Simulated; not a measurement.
Reaction (cleavage of the B–Si bond): `BO[Si](B)(S)Cl` + `N#CO` → `BOC#N` + `BO[SiH](S)Cl`

Computed with an electronic-structure code on PBE0-D4/def2-TZVP structures; ΔE is electronic, products minus reactants. CBS: MP2 limit from def2 TZ/QZ plus the TZ coupled-cluster correction, frozen cores. This one scheme is used for every species. DFT in def2-TZVPP. B3LYP here is the variant with VWN-RPA as its local correlation; programs differ in this. Each species was taken in one conformer, which may not be the lowest. Close contacts that the SMILES don't draw, and that count in the energies: S···B 2.10 Å in `BO[Si](B)(S)Cl`.

`BO[Si](B)(S)Cl`:

Z-matrix (Å, degrees):
```
Si
O 1 1.635
S 1 2.264 2 111.1
B 1 1.926 2 126.9 3 -67.0
Cl 1 2.032 2 106.5 3 119.0
B 2 1.348 1 141.0 3 8.5
H 3 1.346 1 92.4 2 -23.1
H 4 1.195 1 115.5 2 -168.5
H 4 1.194 1 120.1 2 -6.7
H 6 1.203 2 119.9 1 -7.1
H 6 1.196 2 118.1 1 172.9
```

`N#CO`:

Cartesian coordinates in Å:
```
N 0.961 -1.295 0.101
C 0.364 -0.310 0.107
O -0.256 0.821 0.156
H -1.069 0.784 -0.364
```

`BOC#N`:

Cartesian coordinates in Å:
```
B 0.591 -0.109 0.796
O -0.679 0.044 0.273
C -0.902 0.152 -0.992
N -1.160 0.252 -2.110
H 1.521 -0.145 0.055
H 0.630 -0.194 1.980
```

`BO[SiH](S)Cl`:

Cartesian coordinates in Å:
```
B 1.298 -1.476 0.241
O 0.810 -0.378 -0.381
Si -0.252 0.825 -0.076
S -1.831 0.518 -1.449
Cl -0.922 0.774 1.857
H 0.947 -1.741 1.356
H 2.081 -2.148 -0.365
H 0.439 2.113 -0.254
H -2.570 1.513 -0.928
```

| level | ΔE (kJ/mol) | difference from CCSD(T)/CBS |
| --- | --- | --- |
| PBE-D4 | -99.8 | 43.9 |
| r2SCAN-D4 | -122.4 | 21.3 |
| B3LYP-D4 | -142.3 | 1.4 |
| ωB97X-V | -142.5 | 1.2 |
| ωB97M-V | -138.0 | 5.7 |
| B2PLYP | -150.1 | -6.4 |
| PBE | -104.3 | 39.4 |
| PBE0 | -119.3 | 24.4 |
| MP2/def2-TZVPP | -141.1 | 2.6 |
| SCS-MP2/def2-TZVPP | -155.3 | -11.6 |
| CCSD/def2-TZVPP | -153.8 | -10.1 |
| CCSD(T)/def2-TZVPP | -142.8 | 0.9 |
| MP2/def2-QZVPP | -142.4 | 1.3 |
| HF/CBS(def2) | -216.6 | -72.9 |
| MP2/CBS(def2) | -142.0 | 1.7 |
| CCSD/CBS(def2) | -154.7 | -11.0 |
| CCSD(T)/CBS | -143.7 | 0 |

Largest T1 diagnostic among the species: 0.016.

In def2-TZVPP, CCSD(T) changes the Hartree–Fock value by +71.3 kJ/mol (the triples alone add +11.0 kJ/mol) and MP2 changes it by +73.0 kJ/mol. The D4 term adds +7.4 kJ/mol with B3LYP and +4.0 kJ/mol with PBE0; it sums over pairs of atoms, weighted by their polarisabilities, and B3LYP, whose exchange is more repulsive, gets the larger term. From PBE to PBE0 (25 % exact exchange), in def2-TZVPP and without D4, ΔE moves by −15.0 kJ/mol.

CCSD(T)/CBS has its own doubt, a few kJ/mol and more with outer-core shells, so smaller differences from it don't rank the levels.

Wall times of runs on species here (4 to 11 atoms): PBE-D4/def2-TZVPP single point (4 runs), 0.95 to 2 s each on 2 to 4 threads; B3LYP-D4/def2-TZVPP single point (4 runs), 1.7 to 4.1 s each on 2 to 4 threads; wB97X-V/def2-TZVPP single point (4 runs), 2.5 to 6.6 s each on 2 to 4 threads; MP2/def2-QZVPP single point (3 runs), 6.5 to 18 s each on 2 to 4 threads; CCSD(T)/def2-QZVPP single point, 18 s on one NVIDIA H100 GPU, with 2 threads; PBE0-D4/def2-TZVP vibrational analysis (3 runs), 22 s to 2.2 min each on 2 to 4 threads. They ran on various AMD EPYC, Arm Neoverse and Intel Xeon processors. The hosts and some GPUs were shared, and the program was a development build.
